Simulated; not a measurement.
Reaction (hydrogenolysis of the Sn–C bond): `[CH3][Sn]([OH])([Cl])[Cl]` + H₂ → `[OH][SnH]([Cl])[Cl]` + CH₄

Isolated molecules relaxed with PBE0-D4/def2-TZVP; ΔE leaves out vibrations. CBS: MP2 limit from def2 TZ/QZ plus the TZ coupled-cluster correction, frozen cores. This one scheme is used for every species. DFT in def2-TZVPP. Elements past krypton have def2 core potentials. For Sn outer-core shells are correlated without core-valence functions, which leaves a few kJ/mol of doubt a bond. One conformer a species, not always the lowest.

```json
{"species": "`[CH3][Sn]([OH])([Cl])[Cl]`", "LC-ωPBE energy (Eh)": "-1250.36007"}
{"species": "H₂", "LC-ωPBE energy (Eh)": "-1.17817"}
{"species": "`[OH][SnH]([Cl])[Cl]`", "LC-ωPBE energy (Eh)": "-1211.03982"}
{"species": "CH₄", "LC-ωPBE energy (Eh)": "-40.51009"}
```

Work out ΔE.

ΔE = (-1211.03982) + (-40.51009) − (-1250.36007) − (-1.17817) = -0.01167 Eh = -30.6 kJ/mol. CCSD(T)/CBS gives -16.6 kJ/mol.

Largest T1 diagnostic among the species: 0.012.

From BLYP to BHLYP (50 % exact exchange), in def2-TZVPP and without D4, ΔE moves by −6.0 kJ/mol. In def2-TZVPP, CCSD(T) changes the Hartree–Fock value by +25.8 kJ/mol (the triples alone add +4.9 kJ/mol) and MP2 changes it by +34.1 kJ/mol. The D4 term adds +9.0 kJ/mol with B3LYP and +5.2 kJ/mol with PBE0; it sums over pairs of atoms, weighted by their polarisabilities, and B3LYP, whose exchange is more repulsive, gets the larger term.

B3LYP here is the variant with VWN-RPA as its local correlation; programs differ in this.

Wall times of runs on species here (2 to 9 atoms): PBE0-D4/def2-TZVP vibrational analysis (3 runs), 0.15 s to 2.9 min each on 2 to 4 threads; PBE0-D4/def2-TZVPP single point (4 runs), 0.05 to 5.5 s each on 2 to 4 threads; LC-wPBE/def2-TZVPP single point, 3.7 s on 2 threads; PBE0-D4/def2-TZVP relaxation (4 runs), 0.15 to 54 s each on 2 to 4 threads. The processor wasn't recorded. The program was a development build.
